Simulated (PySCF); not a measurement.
# A survey of 29Si NMR shifts

PySCF 2.14 calculation with geometry from GFN2-xTB and shielding tensors at PBE0/pcSseg-1 (GIAO); gas phase, averaged over atoms made equivalent by symmetry, fast rotation or ring inversion, one computed conformer, relativity neglected.

Shieldings were converted by a linear fit to measured shifts: 29Si (scatter 8.9 ppm rms, 25.8 ppm with the 6 outliers that the fit left out vs TMS, solution or neat liquid). Occasional misses reach two or three times the rms, and more in compound classes unlike the fitted ones.

(1) Give the 29Si shifts of `F[SiH](F)[C@@H]1CCC(=S)C1`, `C[C@@H](S)C[C@@H](F)[SiH2]F`, `C[C@H](Cl)/C(=C\O[SiH3])C(Cl)Cl`.

(2) Match the shifts -5.4, -29.1, -44.4, -129.7 ppm to `C=CN1CCN[SiH2]1`, `C[SiH](C)SCC(F)F`, `N#CCC#C[SiH]1CC1`, `CS[C@@H](F)[SiH2]CCF`.

Answers

(1) 
| compound | environment | δ (ppm) |
| --- | --- | --- |
| F[SiH](F)[C@@H]1CCC(=S)C1 | silicon bonded to C, 2 F, H | -11.0 |
| C[C@@H](S)C[C@@H](F)[SiH2]F | silicon bonded to C, F, 2 H | -5.2 |
| C[C@H](Cl)/C(=C\O[SiH3])C(Cl)Cl | silicon bonded to O, 3 H | -32.2 |

(2) -5.4: C[SiH](C)SCC(F)F (silicon bonded to 2 C, S, H); -29.1: C=CN1CCN[SiH2]1 (silicon bonded to 2 N, 2 H, in a 5-membered ring); -44.4: CS[C@@H](F)[SiH2]CCF (silicon bonded to 2 C, 2 H); -129.7: N#CCC#C[SiH]1CC1 (silicon bonded to 3 C, H, in a 3-membered ring).

Run times: 7 timed runs behind this (PBE0/pcSseg-1 NMR shielding; inputs of 15 to 19 atoms) needed 18 s to 2.8 min of wall time each (median 45 s), on one thread of various AMD EPYC and Intel Xeon processors (where recorded). Some hosts were shared with other jobs.
